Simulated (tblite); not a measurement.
Compound: C8H9ClSi.
Numbering: `[CH:1]#[C:2]/[CH:3]=[C:4](\[C:5]#[CH:6])[CH2:7][SiH2:8][CH2:9][Cl:10]` (hydrogens: H11 on C1; H12 on C3; H13 on C6; H14, H15 on C7; H16, H17 on Si8; H18, H19 on C9)

Structure optimised with GFN2-xTB, isolated species.

Entries marked ? are missing. Bonds in one row agree within 0.01 Å.

```csv
coordinate,value
C1≡C2,?
C2–C3,1.404 Å
C3=C4,1.346 Å
C4–C5,?
C5≡C6,1.201 Å
C4–C7,1.495 Å
C7–Si8,1.912 Å
Si8–C9,?
C9–Cl10,1.786 Å
C1–H11,1.049 Å
C3–H12,1.083 Å
C6–H13,1.049 Å
"C7–H14, C7–H15",1.091 Å
"Si8–H16, Si8–H17",1.464 Å
"C9–H18, C9–H19",1.087 Å
C1–C2–C3,178.6°
C2–C3–C4,123.7°
C3–C4–C5,?
C3–C4–C7,122.5°
C5–C4–C7,116.4°
C4–C5–C6,?
C4–C7–Si8,?
C7–Si8–C9,107.3°
Si8–C9–Cl10,109.1°
```

Problem. Fill in the missing values.

Solution. 
- C1≡C2 = 1.202 Å, drawn triple (terminal alkyne carbon to alkyne carbon); 0.18 Å below the sum of covalent radii, 1.38 Å.
- C4–C5 = 1.413 Å, drawn single (fully substituted alkene carbon to alkyne carbon); 0.01 Å below the sum of covalent radii, 1.42 Å.
- Si8–C9 = 1.913 Å, drawn single (SiH2 silicon to sp3 C–Cl carbon); 0.04 Å above the sum of covalent radii, 1.87 Å.
- C3–C4–C5 = 121.1°, at the fully substituted alkene carbon; the outer atoms are 2.402 Å apart.
- C4–C5–C6 = 178.3°, at the alkyne carbon; the outer atoms are 2.614 Å apart.
- C4–C7–Si8 = 110.8°, at the sp3 carbon bound to silicon; the outer atoms are 2.815 Å apart.

Radii are Cordero's, carbon taken as 0.76, 0.73 or 0.69 Å for four, three, and two or fewer neighbours.

Its GFN2-xTB frequencies are all real (lowest 15 cm⁻¹). The numbers are those of one conformer (C3–C4–C7–Si8 -101°, C4–C7–Si8–C9 52°, C7–Si8–C9–Cl10 62°). 3 starts were optimised and ended at 0.00, 0.09 and 0.42 kcal/mol (GFN2-xTB); the lowest of these is shown.

The numbers are calculated, not measured.

Wall-clock times with 19 atoms in the input: GFN2-xTB harmonic vibrations run, 0.86 s; GFN2-xTB geometry optimisation, 0.89 s. They ran on one thread of Arm Neoverse V2. Each time covers all that its run computed. The hosts were shared with other jobs.
